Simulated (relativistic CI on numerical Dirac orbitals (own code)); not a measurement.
Method of calculation: Dirac-Coulomb-Breit CI, orbitals from a KLI potential per configuration, model QED, unscaled Slater integrals (own radial code, finite nucleus).

The strongest absorption lines from the ground level of an ion, among the configurations computed and to levels below about 1440 eV (vacuum wavelength in nm, gf): 0.92263 (1.5), 0.92536 (0.77), 2.3493 (4.7), 2.3811 (7.2), 2.3814 (4.6), 2.3893 (0.78), 2.9812 (1.4), 2.9812 (1.1).

Problem. Which ion is it?
A. Rg LXVII
B. Cm LII
C. Sg LXII
D. Md LVII

Solution. C. Sg LXII has 45 electrons and the ground level 4s²4p⁶4d⁹ ²D5/2; the strongest line goes to 4s²4p⁶4d⁸4f ²F°7/2. The pattern of lines fixes the number of electrons, and along that sequence the line energies rise steadily with the charge (about as its square where n changes within one kind of shell, about linearly where n is kept but much faster in heavy ions where fine structure, which grows about as Z⁴, sets the gap, and irregularly where shells cross), which fixes Z. Configurations outside the model, such as inner-shell arrays, can give stronger lines. At this charge energies of transitions that change n are usually good to better than 1 %, and those within a shell (Δn = 0) to a few per cent.

LS names give the leading component of a level, which can be under half, so a name can repeat, a term be missing and a line seem to break the LS rules.

Cost: the calculation behind this needed 2.4 s of wall time on one thread of Intel Xeon Platinum 8375C (Ice Lake). The host was shared with other jobs, which can slow a run.
